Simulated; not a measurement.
Cost and result for the atomization energy of C2H6Cl2GeSe2, SMILES `C[Se][Ge]([Cl])([Cl])[Se]C` (13 atoms, 12 bonds).

```xyz
13

C    -2.594   -1.777   -0.429
Se   -1.252   -1.879    0.991
Ge    0.050   -0.129    0.200
Cl    0.671   -0.499   -1.838
Cl   -1.130    1.672    0.004
Se    1.892    0.244    1.562
C     2.613    1.726    0.508
H    -3.315   -2.561   -0.207
H    -2.128   -1.962   -1.394
H    -3.082   -0.805   -0.409
H     2.857    1.385   -0.495
H     3.519    2.039    1.026
H     1.898    2.545    0.481
```

Charge 0, multiplicity 1. Correlated methods include outer-core shells of Ge, Se, which these sets cover unevenly. Scalar relativity is left out up to krypton. The structure was optimised at the PBE0-D4/def2-TZVP level. It is one conformer, not always the lowest. Program: an electronic-structure code. All runs use 4 threads of an AMD EPYC 7R13 on a shared host and a share of an NVIDIA H100 80 GB. Times are those of one run each, without the atoms' runs, and a repeat can differ threefold. Electronic energies, without spin–orbit coupling; frozen cores. CCSD(T)/CBS adds CCSD(T) − MP2 in def2-TZVPP to the MP2 limit, and its time is that of the two runs behind it. T1 = 0.010. With those shells the extrapolation isn't a true limit. B3LYP takes the VWN-RPA correlation (the form of Gaussian; ORCA's B3LYP/G). HSE06 is the plane-wave form, built on full-range PBE exchange.

CCSD(T)/CBS is a level of theory with its own doubt, some kJ/mol a heavy atom from the limit and from the frozen cores, so smaller differences don't rank the functionals.

```json
{"level": "LDA (SPW92)/def2-TZVPP", "functions": "374", "wall time": "3.3 s"}
{"level": "HSE06-D4/def2-TZVPP", "functions": "374", "wall time": "3.6 s"}
{"level": "CCSD(T)/def2-SVP", "functions": "190", "wall time": "4.2 s"}
{"level": "r2SCAN-D4/def2-TZVPP (with forces)", "functions": "374", "wall time": "4.7 s"}
{"level": "B97M-V/def2-TZVPP", "functions": "374", "wall time": "4.7 s"}
{"level": "PBE-D4/def2-TZVPP (with forces)", "functions": "374", "wall time": "4.9 s"}
{"level": "CAM-B3LYP-D4/def2-TZVPP", "functions": "374", "wall time": "6 s"}
{"level": "B3LYP-D4/def2-TZVPP (with forces)", "functions": "374", "wall time": "6.5 s"}
{"level": "ωB97X-V/def2-TZVPP", "functions": "374", "wall time": "7 s"}
{"level": "ωB97M-V/def2-TZVPP (with forces)", "functions": "374", "wall time": "8 s"}
{"level": "MP2/def2-QZVPP", "functions": "701", "wall time": "8 s"}
{"level": "CCSD(T)/def2-TZVPP", "functions": "374", "wall time": "23 s"}
{"level": "CCSD(T)/CBS(def2)", "functions": "–", "wall time": "31 s"}
```

Q: What atomization energy does each give, and how far from CCSD(T)/CBS? (Best estimate.)

A: Computed: 
```csv
level,atomization (kJ/mol),difference from CCSD(T)/CBS,per bond
LDA (SPW92)/def2-TZVPP,4998.9,641.1,53.4
HSE06-D4/def2-TZVPP,4369.9,12.1,1.0
CCSD(T)/def2-SVP,4040.0,-317.8,-26.5
r2SCAN-D4/def2-TZVPP (with forces),4374.6,16.8,1.4
B97M-V/def2-TZVPP,4365.3,7.5,0.6
PBE-D4/def2-TZVPP (with forces),4433.8,76.0,6.3
CAM-B3LYP-D4/def2-TZVPP,4305.0,-52.8,-4.4
B3LYP-D4/def2-TZVPP (with forces),4313.7,-44.1,-3.7
ωB97X-V/def2-TZVPP,4357.7,-0.1,0.0
ωB97M-V/def2-TZVPP (with forces),4327.2,-30.6,-2.6
MP2/def2-QZVPP,4394.2,36.4,3.0
CCSD(T)/def2-TZVPP,4241.1,-116.7,-9.7
CCSD(T)/CBS(def2),4357.8,0.0,0.0
```

From BLYP to BHLYP (50 % exact exchange), in def2-TZVPP and without D4, the atomization energy moves by −59.4 kJ/mol: exact exchange takes away binding that semilocal exchange gives to molecules. At CCSD(T), def2-SVP lies −317.8 kJ/mol from the extrapolated value and def2-TZVPP −116.8 kJ/mol: correlation converges slowly with the basis, and small sets miss more of it in the bonded molecule than in its fragments. The D4 term adds +84.8 kJ/mol with B3LYP and +45.3 kJ/mol with PBE0; it sums over pairs of atoms, weighted by their polarisabilities, and B3LYP, whose exchange is more repulsive, gets the larger term.

For some Ge, Se and Sn compounds the MP2-based and the directly extrapolated limit differ by 10 to 25 kJ/mol.
